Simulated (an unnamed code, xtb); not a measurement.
# Two structures of GeH4SiSn

We compare X, `[SiH3][GeH]=[Sn]`, a singlet, with Y, a singlet given by its coordinates. Both are isolated molecules in the gas phase, relaxed with PBE0-D3(BJ)/def2-SVP.

X (Å):

```xyz
7

Ge    0.6939   -0.3082   -1.1362
Si   -0.5055    0.6548   -2.9409
Sn    0.2756   -2.6449   -0.4456
H     0.4070    1.0825   -4.0471
H    -1.4451   -0.3809   -3.4731
H    -1.3043    1.8423   -2.5043
H     1.7076    0.6604   -0.4904
```

Y (Å):

```yaml
atoms:
  - { symbol: Ge, position_ang: [-0.9682, -2.0029, -1.4818] }
  - { symbol: Si, position_ang: [-2.3366, -0.0106, -2.0203] }
  - { symbol: Sn, position_ang: [-1.2748, -0.5488, 0.6360] }
  - { symbol: H, position_ang: [-1.7670, 0.8961, -3.0618] }
  - { symbol: H, position_ang: [-3.6776, -0.5290, -2.4248] }
  - { symbol: H, position_ang: [-2.6540, 0.9671, -0.8723] }
  - { symbol: H, position_ang: [0.1523, -0.8585, -0.7729] }
```

Close contacts (Å): Ge1–Si2 2.48, Ge1–Sn3 2.59, Si2–Sn3 2.91, Ge1–H7 1.75, Si2–H4 1.49, Si2–H5 1.49, Si2–H6 1.54, Sn3–H7 2.03.

Estimate which is lower in electronic energy at CCSD(T)/def2-TZVP, and by roughly how much.

Too close to call at this level: CCSD(T)/def2-TZVP gives E(Y) − E(X) = −0.026 eV.

The same difference at several levels:

```tsv
level	geometry	E(Y) − E(X) (eV)	departure from the last row (eV)	job, with rough time for the two
PBE0-D3(BJ)/def2-SVP	PBE0-D3(BJ)/def2-SVP	−0.243	−0.216	optimisation, 1.8 min
HF/def2-TZVP	PBE0-D3(BJ)/def2-SVP	+0.276	+0.302	part of the CCSD(T) run
MP2/def2-TZVP	PBE0-D3(BJ)/def2-SVP	−0.136	−0.110	part of the CCSD(T) run
CCSD(T)/def2-TZVP	PBE0-D3(BJ)/def2-SVP	−0.026		single point, 1.8 min
```

The largest departure from CCSD(T)/def2-TZVP is that of HF/def2-TZVP, 0.302 eV. Levels run at GFN2-xTB geometries aren't shown.

With harmonic frequencies from PBE0-D3(BJ)/def2-SVP (ideal gas, rigid rotor, one conformer each, 200 K, 1 atm): on the last row, ΔE + ΔZPE = −0.056 eV. A mode under 50 cm⁻¹ makes harmonic enthalpies and free energies unreliable, so none is given.

The correlated steps freeze 18 core orbitals; the filled d shell of Ge and Sn is correlated, in a basis made for valence electrons. Atoms past krypton carry core potentials in the def2 sets and no spin–orbit term is included. Run with the unnamed code; the last row on 2 threads of Intel(R) Xeon(R) Platinum 8259CL CPU @ 2.50GHz (Skylake/Cascade Lake) on a shared host.

Run times: 12 timed runs behind this (inputs of 7 atoms), on 2 threads of Intel Xeon Platinum 8259CL (Skylake/Cascade Lake). The machines were shared, so the times are rough. The unnamed code was a development build.
